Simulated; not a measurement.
Pt4+, configuration [Xe] 4f14 5d6. All-electron calculation, Dirac Kohn-Sham, BLYP, spin-unpolarised, spherical densities, finite nucleus; open shells are shared between the two j in proportion to 2j + 1; Fermi nuclear charge, rms radius 5.427 fm. Program: a radial shooting solver on a logarithmic mesh with Libxc functionals.

Normalised radial functions P(r) = r R(r) (large component), r in bohr:

```
   r/bohr * 5p1/2 (the largest magnitude, 1.14, reaches the edge; | marks zero)
0.0006435                             *
0.0008651                             *
 0.001172                             *
 0.001576                             *
 0.002119                             *
 0.002872                             |*
 0.003862                             |*
 0.005234                             |*
 0.007037                             | *
 0.009461                             |  *
  0.01282                             |   *
  0.01724                             |    *
  0.02318                             |     *
  0.03141                             |      *
  0.04223                             |     *
  0.05678                             |  *
  0.07695                          *  |
   0.1035                     *       |
   0.1402                   *         |
   0.1885                          *  |
   0.2534                             |        *
   0.3435                             |              *
   0.4618                             |    *
   0.6209              *              |
   0.8415  *                          |
    1.131     *                       |
    1.521               *             |
    2.061                        *    |
    2.771                            *|
    3.756                             *
     5.05                             *
    6.789                             *
```

5p1/2: eigenvalue -117.05 eV, 3 radial nodes at r = 0.0681, 0.202, 0.497 bohr, <r> = 1.02 bohr, 90 % of the charge inside 1.47 bohr.

Run time: the run behind this took 0.16 s of wall time on one thread of AMD EPYC 7R43. The host was shared, so the time is rough.
